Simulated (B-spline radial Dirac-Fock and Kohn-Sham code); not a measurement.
**X-ray scattering factor of Lr⁵⁹⁺**

System: lawrencium as Lr⁵⁹⁺, [Kr] 4d8.

Input of the calculation (task.json; shells as n, l, electrons):

```json
{"items": [{
  "Z": 103,
  "q": 59,
  "cfg": [[1, 0, 2], [2, 0, 2], [2, 1, 6], [3, 0, 2], [3, 1, 6], [3, 2, 10], [4, 0, 2], [4, 1, 6], [4, 2, 8]],
  "A": 266,
  "rrms": 5.9465,
  "do": ["scatter"],
  "s": [0.0, 0.05, 0.1, 0.15, 0.2, 0.25, 0.3, 0.35, 0.4, 0.45, 0.5, 0.6, 0.7, 0.8, 0.9, 1.0, 1.1, 1.2, 1.4, 1.6, 1.8, 2.0, 2.5, 3.0, 3.5, 4.0, 5.0, 6.0],
  "pz": [0, 0.1, 0.13, 0.18, 0.24, 0.32, 0.42, 0.56, 0.75, 1.0, 1.3, 1.8, 2.4, 3.2, 4.2, 5.6, 7.5, 9.9, 13.0, 18.0, 24.0],
  "hv_scatter": [1000, 5000, 8047.8, 10000, 17479.3, 50000, 100000, 500000]
}]}
```

Launch: `python xray_run.py task.json out`

Method: Dirac-Fock orbitals of the configuration average with a finite nucleus. Computed with a radial atomic solver. f₀ is the Fourier transform of the spherical electron density, S the Waller-Hartree incoherent function, and s = sin θ/λ. The electron scattering factor follows from the Mott-Bethe formula f_e = 0.023934 Å⁻¹·(Z − f₀)/s².

| s (Å⁻¹) | f₀ | S | f_e (Å) |
| --- | --- | --- | --- |
| 0 | 44.000 | 0.000 | – |
| 0.05 | 43.970 | 0.025 | 565.127 |
| 0.1 | 43.881 | 0.100 | 141.494 |
| 0.15 | 43.734 | 0.224 | 63.043 |
| 0.2 | 43.529 | 0.396 | 35.585 |
| 0.25 | 43.267 | 0.614 | 22.874 |
| 0.3 | 42.951 | 0.876 | 15.969 |
| 0.35 | 42.582 | 1.178 | 11.804 |
| 0.4 | 42.163 | 1.520 | 9.100 |
| 0.45 | 41.696 | 1.896 | 7.246 |
| 0.5 | 41.184 | 2.304 | 5.918 |
| 0.6 | 40.037 | 3.202 | 4.186 |
| 0.7 | 38.750 | 4.183 | 3.138 |
| 0.8 | 37.350 | 5.222 | 2.455 |
| 0.9 | 35.867 | 6.294 | 1.984 |
| 1 | 34.330 | 7.376 | 1.644 |
| 1.1 | 32.768 | 8.454 | 1.389 |
| 1.2 | 31.206 | 9.515 | 1.193 |
| 1.4 | 28.174 | 11.559 | 0.914 |
| 1.6 | 25.380 | 13.482 | 0.726 |
| 1.8 | 22.913 | 15.289 | 0.592 |
| 2 | 20.806 | 16.989 | 0.492 |
| 2.5 | 16.969 | 20.792 | 0.329 |
| 3 | 14.508 | 23.904 | 0.235 |
| 3.5 | 12.632 | 26.362 | 0.177 |
| 4 | 10.953 | 28.339 | 0.138 |
| 5 | 8.087 | 31.448 | 0.091 |
| 6 | 6.220 | 33.852 | 0.064 |

f₀ starts at the number of electrons, 44, and has fallen to half at s ≈ 1.89 Å⁻¹. The sum of ⟨r²⟩ over the electrons is 1.612 bohr². For an ion f_e diverges as s goes to zero, because of the net charge.
